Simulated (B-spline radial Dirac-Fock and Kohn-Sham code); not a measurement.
**Electron momentum distribution of Db³¹⁺: Compton profiles**

System: dubnium as Db³¹⁺ in the configuration [Xe] 4f14 5d6 (predicted ground configuration).

Input file task.json (cfg lists n, l and occupation; rrms is the nuclear radius in fm):

```json
{"items": [{
  "Z": 105,
  "q": 31,
  "cfg": [[1, 0, 2], [2, 0, 2], [2, 1, 6], [3, 0, 2], [3, 1, 6], [3, 2, 10], [4, 0, 2], [4, 1, 6], [4, 2, 10], [4, 3, 14], [5, 0, 2], [5, 1, 6], [5, 2, 6]],
  "A": 268,
  "rrms": 5.9599,
  "do": ["scatter"],
  "s": [0.0, 0.05, 0.1, 0.15, 0.2, 0.25, 0.3, 0.35, 0.4, 0.45, 0.5, 0.6, 0.7, 0.8, 0.9, 1.0, 1.1, 1.2, 1.4, 1.6, 1.8, 2.0, 2.5, 3.0, 3.5, 4.0, 5.0, 6.0],
  "pz": [0, 0.1, 0.14, 0.19, 0.26, 0.37, 0.5, 0.7, 0.96, 1.3, 1.8, 2.5, 3.5, 4.9, 6.7, 9.3, 13.0, 18.0, 25.0, 34.0, 47.0],
  "hv_scatter": [1000, 2000, 5000, 10000, 17479.3, 100000, 200000, 500000]
}]}
```

Run with: `python xray_run.py task.json out`

Model: the impulse approximation on Dirac-Fock densities. Program: a radial B-spline solver. pz is in atomic units of momentum; subshell profiles are per electron, for a selection of subshells; open shells are spread over both j values by their weights.

```tsv
pz	J total	J 3p1/2	J 3p3/2	J 4s1/2	J 5d5/2
0	3.744	0.0275	0.0320	0.0910	0.0946
0.37	3.735	0.0275	0.0320	0.0904	0.0946
0.5	3.728	0.0275	0.0320	0.0899	0.0946
0.7	3.713	0.0275	0.0320	0.0890	0.0946
0.96	3.685	0.0275	0.0320	0.0872	0.0946
1.3	3.633	0.0275	0.0320	0.0842	0.0944
1.8	3.523	0.0275	0.0320	0.0784	0.0936
2.5	3.304	0.0274	0.0320	0.0684	0.0895
3.5	2.893	0.0273	0.0318	0.0524	0.0737
4.9	2.323	0.0271	0.0312	0.0319	0.0392
6.7	1.837	0.0262	0.0296	0.0159	0.0116
9.3	1.357	0.0239	0.0254	0.0102	0.00712
13	0.8306	0.0184	0.0170	0.00909	0.00382
18	0.4653	0.0102	0.00727	0.00352	0.000766
25	0.2398	0.00321	0.00202	0.00103	0.000573
34	0.1186	0.00106	0.00143	0.000874	0.000309
47	0.05207	0.000933	0.00109	0.000265	7.22e-05
```

J(0) = 3.744. The 5p3/2 subshell gives the largest part, 13 %.

Mean momentum ⟨p⟩ by subshell (a.u.): 1s1/2 148, 2s1/2 52.3, 2p1/2 67.0, 2p3/2 48.4, 3s1/2 25.1, 3p1/2 29.8, 3p3/2 24.2, 3d3/2 29.1, 3d5/2 27.7, 4s1/2 13.6, 4p1/2 15.4, 4p3/2 13.2, 4d3/2 14.9, 4d5/2 14.3, 4f5/2 16.0, 4f7/2 15.7, 5s1/2 7.68, 5p1/2 8.36, 5p3/2 7.48, 5d3/2 8.08, 5d5/2 7.85.

Values without a named source are computed, but for edge energies of neutral atoms, which are taken from tables.
